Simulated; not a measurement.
`[SiH3][CH2][GaH][Cl]` and `[SiH3][CH2][AlH][Cl]` differ in one element.

PBE0-D4/def2-TZVP geometries, multiplicity 1. Each molecule was computed in one conformer, which needn't be the lowest.

Scalar relativity is left out up to krypton.

```json
{"property": "LUMO energy (ωB97M-V/def2-TZVPP) / eV", "`[SiH3][CH2][GaH][Cl]`": "0.17"}
{"property": "LUMO energy (PBE0/def2-TZVPP) / eV", "`[SiH3][CH2][GaH][Cl]`": "-1.52"}
{"property": "LUMO energy (PBE/def2-TZVPP) / eV", "`[SiH3][CH2][GaH][Cl]`": "-2.30"}
{"property": "HOMO–LUMO gap (B3LYP/def2-TZVPP) / eV", "`[SiH3][CH2][GaH][Cl]`": "6.14"}
{"property": "HOMO energy (B3LYP/def2-TZVPP) / eV", "`[SiH3][CH2][GaH][Cl]`": "-7.92"}
{"property": "HOMO–LUMO gap (PBE/def2-TZVPP) / eV", "`[SiH3][CH2][GaH][Cl]`": "4.59"}
```

What does the change do to each property? (An estimate is asked.)

The program gave:
```csv
property,`[SiH3][CH2][AlH][Cl]`,shift
LUMO energy (ωB97M-V/def2-TZVPP) / eV,0.31,0.14
LUMO energy (PBE0/def2-TZVPP) / eV,-1.32,0.20
LUMO energy (PBE/def2-TZVPP) / eV,-2.08,0.22
HOMO–LUMO gap (B3LYP/def2-TZVPP) / eV,6.49,0.35
HOMO energy (B3LYP/def2-TZVPP) / eV,-8.00,-0.08
HOMO–LUMO gap (PBE/def2-TZVPP) / eV,4.89,0.30
```

With PBE0 the HOMO falls by 0.07 eV and the LUMO rises by 0.20 eV, so the gap widens by about 0.27 eV. PBE moves the HOMO by -0.07 eV and ωB97M-V by -0.06 eV.

B3LYP here is the variant with VWN-RPA as its local correlation; programs differ in this.

Positive LUMOs are unbound, so they and the gaps depend on the basis.

Wall times of runs on species here (10 atoms): PBE0-D4/def2-TZVPP single point (2 runs), 4.2 to 8.5 s each; B97M-V/def2-TZVPP single point (2 runs), 8 to 16 s each; wB97M-V/def2-TZVPP single point (2 runs), 14 to 27 s each; PBE0-D4/def2-TZVP relaxation (2 runs), 70 s to 1.9 min each; PBE0-D4/def2-TZVP vibrational analysis (2 runs), 2.8 to 5.2 min each. They ran on 2 threads of Intel Xeon Platinum 8259CL or Intel Xeon Platinum 8581C. The hosts were shared, and the program was a development build.
